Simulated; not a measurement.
The structure below was handed to an optimiser as a first guess. C6H8 (intended: SMILES C1=C=CCCC1), force-field geometry of the drawing.

```xyz
14

C      1.6747     0.2311    -0.1874
C      0.9442     1.1962     0.2434
C     -0.2377     1.5888     0.5589
C     -1.2507     0.4950     0.2769
C     -0.5950    -0.9405     0.1863
C      0.8143    -0.9711    -0.5290
H      2.6628     0.3897    -0.5977
H     -0.5000     2.6352     0.6367
H     -1.7550     0.7241    -0.6864
H     -2.0213     0.4965     1.0766
H     -1.2903    -1.6352    -0.3314
H     -0.4597    -1.3197     1.2228
H      0.6614    -0.9914    -1.6295
H      1.3523    -1.8986    -0.2400
```
Charge 0, spin multiplicity 1.

**Question.** Describe the outcome of relaxing it with PBE-D3(BJ)/def2-TZVP, restricted as run.

**Answer.** After 16 energy evaluations the energy has fallen by 52.0 kcal/mol and the intended bonds are there. The end point (C1): minimum.

Final geometry:
Bonds (Å): C1–C2 1.323, C1–C6 1.529, C1–H7 1.092, C2–C3 1.324, C3–C4 1.521, C3–H8 1.092, C4–C5 1.563, C4–H9 1.099, C4–H10 1.100, C5–C6 1.561, C5–H11 1.102, C5–H12 1.100, C6–H13 1.103, C6–H14 1.101; angles (°): C2–C1–C6 113.0, C2–C1–H7 125.8, C6–C1–H7 119.8, C1–C2–C3 133.0, C2–C3–C4 109.5, C2–C3–H8 126.0, C4–C3–H8 121.6, C3–C4–C5 104.4, C3–C4–H9 111.5, C3–C4–H10 112.6, C5–C4–H9 110.4, C5–C4–H10 110.0, H9–C4–H10 107.9, C4–C5–C6 115.3, C4–C5–H11 109.0, C4–C5–H12 107.3, C6–C5–H11 108.8, C6–C5–H12 109.5, H11–C5–H12 106.6, C1–C6–C5 111.7, C1–C6–H13 105.9, C1–C6–H14 113.1, C5–C6–H13 110.1, C5–C6–H14 109.8, H13–C6–H14 105.9.

Bonds are judged by distance (1.2 times the sum of covalent radii, 1.32 for bridging hydrogen, 1.5 where pieces are held stiffly; atoms across a flat four-ring of two O, N, S or halogen bridges, and doubly bridged s-block atoms, are not joined).
